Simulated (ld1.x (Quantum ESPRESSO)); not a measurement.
## Tb (Z = 65): ultrasoft pseudisation with LDA (PZ), scalar-relativistic reference atom.

* Element: Tb (Z = 65)
* Generator: ld1.x (Quantum ESPRESSO) 7.5
* Type: ultrasoft
* Functional: LDA (PZ)
* Relativity: scalar-relativistic
* Frozen core: [Kr] 4d10
* Valence charge: 19
* Reference configuration: 4f9 5s2 5p6 5d0 6s2 6p0
* Partial waves: 5s (bound): rcut 2.00, rcutus 2.15 bohr; 6s (bound): rcut 2.00, rcutus 2.15 bohr; 5p (bound): rcut 2.10, rcutus 2.55 bohr; 6p (bound, empty): rcut 2.10, rcutus 2.55 bohr; 5d (bound, empty): rcut 2.20, rcutus 2.60 bohr; 5d channel at 3.15 Ry: rcut 2.20, rcutus 2.60 bohr; 4f (bound): rcut 1.05, rcutus 1.35 bohr; 4f channel at 0.95 Ry: rcut 1.05, rcutus 1.35 bohr
* Local potential: all-electron potential smoothed inside 1.05 bohr (lloc = -1)
* Core correction: a·sin(br)/r model core, default radius (core density twice the valence density)
* Augmentation charge: PSQ, inside the norm-conserving radii

(1) Is the overlap operator S = 1 + Σ q|β⟩⟨β| positive definite (Bessel basis up to 400 Ry)?

Answers

(1) No: its lowest eigenvalue is -0.545, in the p channel, so the generalised eigenproblem breaks down once the basis is large enough.

Its largest configuration-test error is -8.5 meV (4f9 5s2 5p6 5d0 6s0 6p0). Test run stopped at test 3 of 9 (negative rho).

The ghost test of this file was not conclusive. Its overlap operator is not positive definite in a basis up to 400 Ry (lowest eigenvalue s -0.01, p -0.54, d -0.41), so the file is unfit for use: the generalised eigenproblem breaks down once the basis is large enough, and its test numbers describe a broken file.

Timing: the calculation behind this took 2.1 s on one thread (processor not recorded).
